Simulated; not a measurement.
The numbers below are computed, except where a source is named.
Exchange energies: the exact (Fock) value of the Kohn-Sham orbitals and density-functional approximations, in hartree. Species: I2+ [Kr] 4d10 5s2 5p3; Li+ [He]; Cu+ [Ar] 3d10; Bi [Hg] 6p3; Sr+ [Kr] 5s1. Level of theory: non-relativistic Kohn-Sham, exchange-only LDA, spin-polarised, spherical densities, point nucleus (a radial shooting solver on a logarithmic mesh with Libxc functionals). Every spin shell is full or empty, so the densities are truly spherical. Functionals are evaluated on that one density, not self-consistently.

functional,I2+,Li+,Cu+,Bi,Sr+
exact,-173.240,-1.61473,-65.3269,-365.945,-101.656
LDA,-165.01,-1.3904,-61.617,-352.23,-96.146
PBE,-172.50,-1.5929,-65.326,-364.65,-101.24
PBEsol,-169.38,-1.5215,-63.809,-359.43,-99.134
revPBE,-172.73,-1.6166,-65.477,-364.95,-101.41
RPBE,-172.82,-1.6206,-65.533,-365.07,-101.48
PW91,-173.22,-1.5978,-65.614,-366.06,-101.68
OPTX,-175.47,-1.6134,-66.029,-372.98,-102.60
WC,-171.78,-1.5597,-64.895,-363.66,-100.70
AM05,-165.56,-1.4426,-61.979,-352.92,-96.574
EV93,-172.66,-1.6898,-65.759,-363.97,-101.58
MVS,-173.34,-1.6215,-65.506,-366.17,-101.69

Run times: 5 timed runs behind this needed 0.05 to 0.29 s of wall time each (median 0.17 s), on one thread (processor not recorded).
